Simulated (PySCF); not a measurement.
Isomers of C7H11FSi side by side.

PySCF, B3LYP/def2-SVPD, density fitting, gas phase; each molecule at its own PBE0-D3(BJ)/def2-SVP geometry, one conformer. Singlet excitations by full TDDFT with frozen cores, triplets by Tamm–Dancoff TDDFT and ionisation energies by ΔSCF, from the lowest of the holes tried. 

Torsions of the conformers computed, which needn't be the lowest (atom-mapped SMILES):
- `[CH3:1][CH:2]([CH3:3])[C:4]1=[CH:5][SiH2:6][C:7]([F:8])=[CH:9]1`: C1–C2–C4–C5 -118°
- `[CH:1]#[C:2][CH2:3][C@@H:4]([CH3:5])[Si@H:6]1[CH2:7][C@@H:8]1[F:9]`: C2–C3–C4–C5 177°, C3–C4–Si6–C7 94°
- `[CH:1]#[C:2][CH2:3][C@@H:4]([CH3:5])[Si@@H:6]1[CH2:7][C@@H:8]1[F:9]`: C2–C3–C4–C5 -67°, C3–C4–Si6–C7 121°
- `[CH3:1][CH:2]([CH3:3])[C:4]1=[CH:5][SiH2:6][CH:7]=[C:8]1[F:9]`: C1–C2–C4–C5 17°
- `[CH3:1][CH2:2][Si@H:3]1[CH:4]=[CH:5][CH:6]=[C:7]1[CH2:8][F:9]`: C1–C2–Si3–C4 71°, C6–C7–C8–F9 153°
- `[CH:1]#[C:2][CH2:3][C@@H:4]([CH3:5])[Si@@H:6]1[CH2:7][C@H:8]1[F:9]`: C2–C3–C4–C5 -65°, C3–C4–Si6–C7 -105°

The conformers of `C=C[C@@H](F)[SiH]1CC=CC1` and `C=C[Si@@H]1CC=C(CF)C1` aren't listed.

Reference: `CC(C)C1=C[SiH2]C(F)=C1`, with HOMO energy -6.35 eV, LUMO energy -1.63 eV, lowest singlet excitation 4.15 eV, lowest triplet excitation 2.64 eV, mean polarisability 109.9 au and vertical ionisation energy 8.34 eV.

Changes against it:

```tsv
molecule	Δ electronic energy (kcal/mol)	Δ HOMO energy (eV)	Δ LUMO energy (eV)	Δ lowest singlet excitation (eV)	Δ lowest triplet excitation (eV)	Δ mean polarisability (au)	Δ vertical ionisation energy (eV)
C#CC[C@@H](C)[Si@@H]1C[C@@H]1F	+50.6	-0.26	+1.71	+1.74	+2.37	-1.1	+0.34
CC[Si@H]1C=CC=C1CF	-5.7	-0.09	-0.13	+0.02	-0.05	-0.3	+0.08
C=C[Si@@H]1CC=C(CF)C1	-5.0	-0.42	+0.89	+1.18	+1.60	+0.5	+0.50
C#CC[C@@H](C)[Si@@H]1C[C@H]1F	+51.0	-0.22	+1.64	+1.69	+2.40	-1.7	+0.34
```

Rows whose labels were lost:

| row | Δ electronic energy (kcal/mol) | Δ HOMO energy (eV) | Δ LUMO energy (eV) | Δ lowest singlet excitation (eV) | Δ lowest triplet excitation (eV) | Δ mean polarisability (au) | Δ vertical ionisation energy (eV) |
| --- | --- | --- | --- | --- | --- | --- | --- |
| P | 0.0 | -0.51 | +1.34 | +1.82 | +1.63 | -0.5 | +0.29 |
| Q | -6.1 | -0.24 | -0.01 | +0.27 | +0.20 | -1.0 | +0.23 |
| R | +50.9 | -0.22 | +1.75 | +1.76 | +2.41 | -0.5 | +0.34 |

Task: Which row belongs to which of `C=C[C@@H](F)[SiH]1CC=CC1`, `C#CC[C@@H](C)[Si@H]1C[C@@H]1F` and `CC(C)C1=C[SiH2]C=C1F`?

Result: P = `C=C[C@@H](F)[SiH]1CC=CC1`, Q = `CC(C)C1=C[SiH2]C=C1F` and R = `C#CC[C@@H](C)[Si@H]1C[C@@H]1F`. P and Q are told apart most clearly by the lowest singlet excitation (+1.82 against +0.27 eV); P and R are told apart most clearly by the electronic energy (0.0 against +50.9 kcal/mol); Q and R are told apart most clearly by the electronic energy (-6.1 against +50.9 kcal/mol); R comes close to the labelled row of `C#CC[C@@H](C)[Si@@H]1C[C@@H]1F` in every column.

Timing: 8 timed runs behind this (TDDFT B3LYP/def2-SVPD; inputs of 20 atoms) took 3 to 16 min of wall time each (median 7.9 min), on one thread of Arm Neoverse N1 or Arm Neoverse V1. The hosts were shared with other jobs, which can slow a run.
